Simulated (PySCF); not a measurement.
## SiGe2H7ClO2

SiGe2H7ClO2 is a small molecule, neutral, singlet. The structure, one conformer, was relaxed in the gas phase by PBE0-D3(BJ)/def2-SVP. No frequency run checks that it is a minimum.

SMILES: [OH][Ge]([SiH3])([Cl])[O][GeH3]

```tsv
atom	x (Å)	y (Å)	z (Å)
Ge1	0.517	0.062	0.673
Si2	2.316	-0.584	-0.732
O3	-0.802	0.871	-0.163
Ge4	-2.447	0.293	-0.572
O5	1.088	1.139	1.946
Cl6	-0.385	-1.708	1.584
H7	2.892	0.629	-1.378
H8	1.756	-1.504	-1.763
H9	3.343	-1.287	0.088
H10	-3.002	1.367	-1.519
H11	-3.283	0.196	0.714
H12	-2.345	-1.073	-1.274
H13	0.364	1.583	2.405
```

Shieldings: GIAO PBE0/pcSseg-1. Shifts are against computed references at the same level: H TMS (σ 31.27 ppm), Si TMS (σ 352.0 ppm). Core levels by delta-SCF with SCAN, pcX-2 on the ionised atom and pcseg-1 elsewhere, spin-free X2C (2p3/2 is the spin-free 2p value less a third of a first-order spin-orbit splitting); from the vacuum level, for chosen atoms.

(1) Give the NMR and core-level values of the distinct atoms.

(2) Which of O3, O5 holds its core electrons tightest, and by how much against the loosest?

(3) By CAM-B3LYP/def2-SVPD (TDDFT singlets, Tamm-Dancoff triplets, ionisation by delta-SCF), where does absorption start, and what does vertical ionisation take?

Answers

(1) 
| atoms | bonded to | σ (ppm) | δ (ppm) | core level (eV) |
| --- | --- | --- | --- | --- |
| Ge1 | 1 Cl + 2 O + 1 Si | 1254.4 | - | - |
| Si2 | 1 Ge + 3 H | 449.2 | -97.2 | 2p3/2 107.19 |
| O3 | 2 Ge | 265.4 | - | 1s 537.11 |
| Ge4 | 1 O + 3 H | 1413.6 | - | - |
| O5 | 1 Ge + 1 H | 244.2 | - | 1s 538.13 |
| Cl6 | 1 Ge | 818.1 | - | 2p3/2 205.22 |
| H7 H8 H9 | 1 Si | 27.49 | 3.78 | - |
| H10 H11 H12 | 1 Ge | 26.12 | 5.15 | - |
| H13 | 1 O | 29.32 | 1.95 | - |

Values are those of this one static structure, with the three H of a rotating XH3 group averaged; atoms that internal rotation interchanges would show their mean in an NMR spectrum.

(2) O5 (bonded to 1 Ge + 1 H), by 1.02 eV over O3 (bonded to 2 Ge).

(3) The lowest singlet lies at 6.80 eV (f 0.093), the strongest of the first 6 at 7.06 eV (f 0.167), the lowest triplet at 6.16 eV; vertical ionisation takes 10.29 eV.

Shieldings and excitations lack spin-orbit coupling, which matters at and next to atoms heavier than Zn.

Run times: 3 timed runs behind this (inputs of 13 atoms) needed 42 s to 7.4 min of wall time each, on one thread of Arm Neoverse V1. For example: PBE0/pcSseg-1 NMR shielding, 42 s; TDDFT CAM-B3LYP/def2-SVPD, 7.4 min. Each time covers all that its run computed. The hosts were shared with other jobs, which can slow a run.
